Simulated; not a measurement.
Computed with an electronic-structure code on PBE0-D4/def2-TZVP structures; ΔE is electronic, products minus reactants. CCSD(T)/CBS is the MP2 limit (def2-TZVPP, def2-QZVPP) plus CCSD(T) − MP2 in def2-TZVPP, frozen cores. Functionals use def2-TZVPP. Each species was taken in one conformer, which may not be the lowest.

Consider the formal exchange of groups at the Si–C bond: `FC([SiH3])Cl` + `F[SiH2]C(F)[SiH3]` → `FC([SiH3])[SiH2][SiH3]` + `FC(F)Cl`.

| level | ΔE (kJ/mol) |
| --- | --- |
| r2SCAN-D4 | 142.0 |
| CCSD(T)/def2-TZVPP | 152.0 |
| SCS-MP2/def2-QZVPP | 172.7 |
| MP2/CBS(def2) | 173.7 |

(1) What does CCSD(T)/CBS give? (Best estimate.)

Largest T1 diagnostic among the species: 0.013.

## Answers

(1) The program gave: +160.8 kJ/mol. The listed levels differ from it by -18.8, -8.8, 11.9, 12.9 kJ/mol.

The D4 term adds −4.1 kJ/mol with B3LYP and −2.7 kJ/mol with PBE0; it sums over pairs of atoms, weighted by their polarisabilities, and B3LYP, whose exchange is more repulsive, gets the larger term. From PBE to PBE0 (25 % exact exchange), in def2-TZVPP and without D4, ΔE moves by +5.9 kJ/mol.

B3LYP here is the variant with VWN-RPA as its local correlation; programs differ in this.

CCSD(T)/CBS has its own doubt, a few kJ/mol and more with outer-core shells, so smaller differences from it don't rank the levels.

Wall-clock times of runs on species here (5 to 14 atoms): PBE0-D4/def2-TZVPP single point (4 runs), 1.6 to 3.3 s each on 2 to 4 threads, plus one NVIDIA H100 GPU for one of the runs; PBE0-D4/def2-TZVP vibrational analysis (2 runs), 28 to 90 s each on 2 threads. They ran on various AMD EPYC and Arm Neoverse processors (where recorded). Some hosts and some GPUs were shared, and the program was a development build.
